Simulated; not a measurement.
Reactions of C₂H₆BBr, SMILES `BCCBr`.

Gas-phase electronic energies from the program, PBE0-D4/def2-TZVP geometries. CBS: MP2 limit from def2 TZ/QZ plus the TZ coupled-cluster correction, frozen cores. This one scheme is used for every species. Functionals use def2-TZVPP. def2 core potentials past Kr. For Br, Ge, Sn outer-core shells are correlated without core-valence functions, which leaves a few kJ/mol of doubt a bond. Scalar relativity is left out up to krypton. Each species was taken in one conformer, which may not be the lowest.

```json
{"reaction": "`BCCBr` + `[OH][AlH][OH]` → `B[O][AlH][OH]` + `CCBr`", "HF/CBS(def2) (kJ/mol)": "-160", "CCSD/CBS(def2) (kJ/mol)": "-142", "MP2/CBS(def2) (kJ/mol)": "-140", "PBE0-D4 (kJ/mol)": "-141"}
{"reaction": "`BCCBr` + `CBNC` → `BN(C)BC` + `CCBr`", "HF/CBS(def2) (kJ/mol)": "-102", "CCSD/CBS(def2) (kJ/mol)": "-101", "MP2/CBS(def2) (kJ/mol)": "-105", "PBE0-D4 (kJ/mol)": "-99"}
{"reaction": "`BCCBr` + GeH₄ → `[GeH3][CH2]CBr` + BH₃", "HF/CBS(def2) (kJ/mol)": "27", "CCSD/CBS(def2) (kJ/mol)": "22", "MP2/CBS(def2) (kJ/mol)": "18", "PBE0-D4 (kJ/mol)": "30"}
{"reaction": "`BCCBr` + `O[SiH2][AlH2]` → `BCO[SiH2][AlH2]` + `CBr`", "HF/CBS(def2) (kJ/mol)": "58", "CCSD/CBS(def2) (kJ/mol)": "68", "MP2/CBS(def2) (kJ/mol)": "76", "PBE0-D4 (kJ/mol)": "61"}
{"reaction": "`BCCBr` + HCl → `ClCBr` + `BC`", "HF/CBS(def2) (kJ/mol)": "37", "CCSD/CBS(def2) (kJ/mol)": "41", "MP2/CBS(def2) (kJ/mol)": "39", "PBE0-D4 (kJ/mol)": "35"}
{"reaction": "`BCCBr` + `BNC` → `BCN(B)C` + `CBr`", "HF/CBS(def2) (kJ/mol)": "39", "CCSD/CBS(def2) (kJ/mol)": "37", "MP2/CBS(def2) (kJ/mol)": "38", "PBE0-D4 (kJ/mol)": "34"}
{"reaction": "`BCCBr` + `C[SiH](O)Br` → `BO[SiH](C)Br` + `CCBr`", "HF/CBS(def2) (kJ/mol)": "-147", "CCSD/CBS(def2) (kJ/mol)": "-136", "MP2/CBS(def2) (kJ/mol)": "-136", "PBE0-D4 (kJ/mol)": "-133"}
{"reaction": "`BCCBr` + `F[CH2][SnH3]` → `[BH2][SnH2][CH2]F` + `CCBr`", "HF/CBS(def2) (kJ/mol)": "12", "CCSD/CBS(def2) (kJ/mol)": "8", "MP2/CBS(def2) (kJ/mol)": "10", "PBE0-D4 (kJ/mol)": "13"}
{"reaction": "`BCCBr` + `[NH2][AlH][OH]` → `B[O][AlH][NH2]` + `CCBr`", "HF/CBS(def2) (kJ/mol)": "-160", "CCSD/CBS(def2) (kJ/mol)": "-143", "MP2/CBS(def2) (kJ/mol)": "-140", "PBE0-D4 (kJ/mol)": "-142"}
```

**Question.** Give the CCSD(T)/CBS values in the same order. (Estimate.)

**Answer.** The calculation gave: -141, -102, 22, 68, 40, 36, -136, 9, -141 kJ/mol.

Largest T1 diagnostic: 0.014, for `B[O][AlH][OH]`.

Wall-clock times of runs on species here (2 to 14 atoms): PBE0-D4/def2-TZVPP single point (23 runs), 0.2 to 7 s each on 2 to 4 threads; PBE0-D4/def2-TZVP relaxation (23 runs), 0.65 to 76 s each on 2 to 4 threads, plus one NVIDIA H100 GPU for one of the runs; CCSD(T)/def2-TZVPP single point (23 runs), 0.25 s to 3.8 min each on 2 to 4 threads, plus one NVIDIA H100 GPU for one of the runs; PBE0-D4/def2-TZVP vibrational analysis (16 runs), 1.5 s to 3.1 min each on 2 to 4 threads. They ran on various AMD EPYC, Arm Neoverse and Intel Xeon processors (where recorded). Some hosts and some GPUs were shared, and the program was a development build.
